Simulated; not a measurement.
The gradient vanishes at this geometry of C2H7FSi2 (point group Cs).

```xyz
12

C     -2.2067     0.1329    -0.3785
C      2.8815     0.0872     0.1626
F      0.9343     1.3140    -1.5808
Si     1.2635     0.3452    -0.3191
Si    -0.7243    -0.5148     0.5851
H     -2.2527     1.2296    -0.3362
H     -3.1373    -0.2700     0.0461
H     -2.1491    -0.1662    -1.4339
H      3.0794    -0.5675     1.0137
H      3.7529     0.5318    -0.3188
H     -0.6501    -2.0093     0.5338
H     -0.7917    -0.1133     2.0259
```
Charge 0, spin multiplicity 1.

Is this stationary point a minimum or a saddle point for PBE/def2-TZVP, restricted as run? Give the evidence from the Hessian.

First-order saddle, 46i cm⁻¹. Harmonic wavenumbers (cm⁻¹): 46i, 92, 131, 165, 188, 245, 400, 423, 522, 574, 644, 651 (the lowest ones). The lowest imaginary mode moves mainly H6, H8, H11, H12, H9. Stepping along it and relaxing lowers the energy by 0.039 eV: the bonds are kept (that point against this one: another conformation, C–Si–Si–C torsions 120° against 180°), and the point group is then C1 (minimum). A ring isomer, 1-fluoro-1,3-disilacyclobutane, lies 1.39 eV lower than that C1 minimum (bonds 4 C–H, 4 C–Si, 1 F–Si, 3 H–Si; Cs).
